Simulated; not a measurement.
Results of a calculation; reference values are marked as such.
How relativity changes the ionisation of the uranium ion U2+ ([Rn] 5f4) to U3+ ([Rn] 5f3). Spin-unpolarised spherical Kohn-Sham, PBEsol, point nucleus unless stated (finite: rms radius 5.8571 fm), a radial shooting solver on a logarithmic mesh with Libxc functionals. A level marked "c x" has the speed of light scaled by that factor and shares open shells by 2j + 1; other Dirac levels either fill j = l - 1/2 first or share by 2j + 1.

[
 {"level": "non-rel.", "E(U2+) (hartree)": "-25662.8247", "E(U3+) (hartree)": "-25661.9159", "IE (eV)": "24.729", "HOMO": "5f", "<r> HOMO (bohr)": "1.358"},
 {"level": "scalar-rel.", "E(U2+) (hartree)": "-27971.5874", "E(U3+) (hartree)": "-27970.8730", "IE (eV)": "19.439", "HOMO": "5f", "<r> HOMO (bohr)": "1.538"},
 {"level": "scalar-rel., finite nucleus", "E(U2+) (hartree)": "-27953.9426", "E(U3+) (hartree)": "-27953.2279", "IE (eV)": "19.446", "HOMO": "5f", "<r> HOMO (bohr)": "1.537"},
 {"level": "Dirac, 2j+1 shares", "E(U2+) (hartree)": "-28075.3202", "E(U3+) (hartree)": "-28074.6134", "IE (eV)": "19.234", "HOMO": "5f7/2", "<r> HOMO (bohr)": "1.571"},
 {"level": "Dirac, low j first", "E(U2+) (hartree)": "-28075.3848", "E(U3+) (hartree)": "-28074.6684", "IE (eV)": "19.494", "HOMO": "5f5/2", "<r> HOMO (bohr)": "1.529"},
 {"level": "Dirac, 2j+1 shares, finite nucleus", "E(U2+) (hartree)": "-28057.3284", "E(U3+) (hartree)": "-28056.6212", "IE (eV)": "19.242", "HOMO": "5f7/2", "<r> HOMO (bohr)": "1.570"},
 {"level": "Dirac, c x 1.25", "E(U2+) (hartree)": "-27052.2906", "E(U3+) (hartree)": "-27051.5141", "IE (eV)": "21.130", "HOMO": "5f7/2", "<r> HOMO (bohr)": "1.478"},
 {"level": "Dirac, c x 1.5", "E(U2+) (hartree)": "-26580.7655", "E(U3+) (hartree)": "-26579.9495", "IE (eV)": "22.205", "HOMO": "5f7/2", "<r> HOMO (bohr)": "1.436"},
 {"level": "Dirac, c x 100", "E(U2+) (hartree)": "-25663.0117", "E(U3+) (hartree)": "-25662.1029", "IE (eV)": "24.728", "HOMO": "5f7/2", "<r> HOMO (bohr)": "1.358"}
]

NIST Atomic Spectra Database: 19.8 eV (measured). The relativistic part of the total energy of U2+ is -2395 hartree (Dirac, 2j+1 shares, finite nucleus), 9.3 % of the non-relativistic value. Spin polarisation and multiplet splitting of open shells are left out at every level.

Beside tabulated values, note that relativity, absent from the non-relativistic runs, is large for the heavy elements, and spin-unpolarised runs miss the spin-polarisation part of the exchange energy of open shells, and scalar-relativistic runs lack spin-orbit coupling.

Time and hardware: 18 timed runs behind this took 0.19 to 0.3 s of wall time each (median 0.26 s), on one thread (processor not recorded).
